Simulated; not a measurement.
All-electron atom: Po+ in [Xe] 4f14 5d9 6s2 6p4 (not the ground configuration).

Method: scalar-relativistic Kohn-Sham, r2SCAN, spin-polarised, spherical densities, finite nucleus; open shells are filled with parallel spins first (spin-orbit coupling, left out, can overturn this in heavy ions); meta-GGA in the generalised Kohn-Sham scheme; Fermi nuclear charge, rms radius 5.5628 fm; computed with a radial shooting solver on a logarithmic mesh with Libxc functionals.

Energy parts (hartree):
| part | energy |
|---|---|
| total | -22186.6227 |
| kinetic | 25238.2788 |
| electron-nucleus | -55465.8618 |
| Hartree | 8443.7035 |
| exchange-correlation | -402.7432 |

Orbitals (lengths in bohr, moments of r in powers of bohr; <r^-3> diverges for s and p1/2):
| orbital | occ. | eigenvalue (hartree) | <r^-3> | <1/r> | <r> |
|---|---|---|---|---|---|
| 1s up | 1 | -3430.134 | - | 105.2 | 0.01554 |
| 1s down | 1 | -3430.131 | - | 105.2 | 0.01554 |
| 2s up | 1 | -620.7319 | - | 24.75 | 0.06538 |
| 2s down | 1 | -620.7246 | - | 24.75 | 0.06538 |
| 2p up | 3 | -529.6281 | 32580 | 21.54 | 0.05968 |
| 2p down | 3 | -529.6211 | 32580 | 21.54 | 0.05968 |
| 3s up | 1 | -151.5444 | - | 9.178 | 0.1686 |
| 3s down | 1 | -151.5424 | - | 9.177 | 0.1686 |
| 3p up | 3 | -125.5002 | 7648 | 8.250 | 0.1710 |
| 3p down | 3 | -125.4973 | 7648 | 8.250 | 0.1710 |
| 3d up | 5 | -99.65479 | 910.8 | 7.717 | 0.1552 |
| 3d down | 5 | -99.64923 | 910.8 | 7.716 | 0.1552 |
| 4s up | 1 | -35.95419 | - | 3.957 | 0.3700 |
| 4s down | 1 | -35.94656 | - | 3.956 | 0.3700 |
| 4p up | 3 | -27.38631 | 1903 | 3.548 | 0.3950 |
| 4p down | 3 | -27.37961 | 1903 | 3.548 | 0.3950 |
| 4d up | 5 | -17.65878 | 202.3 | 3.194 | 0.4141 |
| 4d down | 5 | -17.65075 | 202.2 | 3.194 | 0.4140 |
| 4f up | 7 | -7.00013 | 42.06 | 2.813 | 0.4290 |
| 5s up | 1 | -6.99137 | - | 1.688 | 0.8099 |
| 4f down | 7 | -6.99018 | 42.09 | 2.814 | 0.4287 |
| 5s down | 1 | -6.95183 | - | 1.690 | 0.8093 |
| 5p up | 3 | -4.54278 | 375.5 | 1.458 | 0.9173 |
| 5p down | 3 | -4.49946 | 376.5 | 1.459 | 0.9165 |
| 5d up | 5 | -1.76512 | 28.62 | 1.138 | 1.153 |
| 5d down | 4 | -1.71653 | 28.81 | 1.142 | 1.148 |
| 6s up | 1 | -1.05132 | - | 0.6531 | 1.976 |
| 6s down | 1 | -0.97575 | - | 0.6566 | 1.972 |
| 6p up | 3 | -0.56401 | 44.17 | 0.5100 | 2.484 |
| 6p down | 1 | -0.49150 | 42.90 | 0.5029 | 2.527 |

The highest occupied level is 6p down at -13.375 eV. The spin density at the nucleus is -14.191 e/bohr^3 (1s -1.433, 2s -1.968, 3s 1.576, 4s 5.277, 5s -9.276, 6s -8.367). Summed over all electrons, <r^2> = 64.71 bohr^2, which gives a Langevin (diamagnetic) susceptibility term of -51.3 x 10^-6 cm^3/mol.

Timing: the calculation behind this took 0.4 s on one thread (processor not recorded).
